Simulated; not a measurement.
All-electron atom: Tl IV in [Kr] 4d10 4f14 5s1 5p6 5d10 6s1 (not the ground configuration).

All-electron calculation, non-relativistic Kohn-Sham, exchange-only PBE, spin-unpolarised, spherical densities, point nucleus; relativity is left out, which matters for an element this heavy. Program: a radial shooting solver on a logarithmic mesh with Libxc functionals.

Energy parts (Ry):
| part | energy |
|---|---|
| total | -37910.1830 |
| kinetic | 37910.1830 |
| electron-nucleus | -90064.0416 |
| Hartree | 14943.0287 |
| exchange | -699.3531 |

Orbitals (lengths in bohr, moments of r in powers of bohr; r(max) is where P^2 peaks):
| orbital | occ. | eigenvalue (Ry) | r(max) | <r^4> |
|---|---|---|---|---|
| 1s | 2 | -5661.757 | 0.01240 | 5.484e-07 |
| 2s | 2 | -953.0205 | 0.06737 | 0.00008786 |
| 2p | 6 | -917.3564 | 0.05223 | 0.00005492 |
| 3s | 2 | -227.7276 | 0.1838 | 0.002961 |
| 3p | 6 | -210.8078 | 0.1727 | 0.002609 |
| 3d | 10 | -179.2302 | 0.1355 | 0.001724 |
| 4s | 2 | -51.57799 | 0.4084 | 0.06433 |
| 4p | 6 | -44.19356 | 0.4070 | 0.06881 |
| 4d | 10 | -30.57864 | 0.3985 | 0.07966 |
| 4f | 14 | -12.19481 | 0.3530 | 0.1203 |
| 5s | 1 | -10.03911 | 0.8915 | 1.574 |
| 5p | 6 | -7.58337 | 0.9387 | 2.180 |
| 5d | 10 | -3.62340 | 1.087 | 6.010 |
| 6s | 1 | -2.34817 | 2.138 | 57.24 |

The highest occupied level is 6s at -31.948 eV. Summed over all electrons, <r^2> = 41.91 bohr^2, which gives a Langevin (diamagnetic) susceptibility term of -33.2 x 10^-6 cm^3/mol. The electron density at the nucleus is 3.816e+05 e/bohr^3.

Time and hardware: the calculation behind this took 0.12 s of wall time on one thread (processor not recorded).
